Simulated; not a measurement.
Sg IX, configuration [Rn] 5f12. Method: non-relativistic Kohn-Sham, PBE, spin-polarised, spherical densities, point nucleus; open shells are filled with parallel spins first (spin-orbit coupling, left out, can overturn this in heavy ions); relativity is left out, which matters for an element this heavy; computed with a radial shooting solver on a logarithmic mesh with Libxc functionals.

Unscreened Slater integrals over Kohn-Sham orbitals (hartree). They are taken over the spin-up orbitals.

\begin{tabular}{lr}
integral & value \\ \hline
F0(6p,6p) & 0.67513 \\
F2(6p,6p) & 0.37511 \\
F0(6p,5f) & 0.79606 \\
F2(6p,5f) & 0.30783 \\
G2(6p,5f) & 0.12619 \\
G4(6p,5f) & 0.10555 \\
F0(6p,6s) & 0.69718 \\
G1(6p,6s) & 0.48871 \\
F0(5f,5f) & 1.1567 \\
F2(5f,5f) & 0.59332 \\
F4(5f,5f) & 0.39629 \\
F6(5f,5f) & 0.29472 \\
F0(5f,6s) & 0.83968 \\
G3(5f,6s) & 0.14013 \\
F0(6s,6s) & 0.72247 \\
\end{tabular}

Derived for the open shells (J is the average intra-shell exchange parameter used in DFT+U). 5f: F4/F2 = 0.668, F6/F2 = 0.497, J = (286 F2 + 195 F4 + 250 F6)/6435 = 0.04983 hartree.

Timing: the calculation behind this took 0.24 s on one thread (processor not recorded).
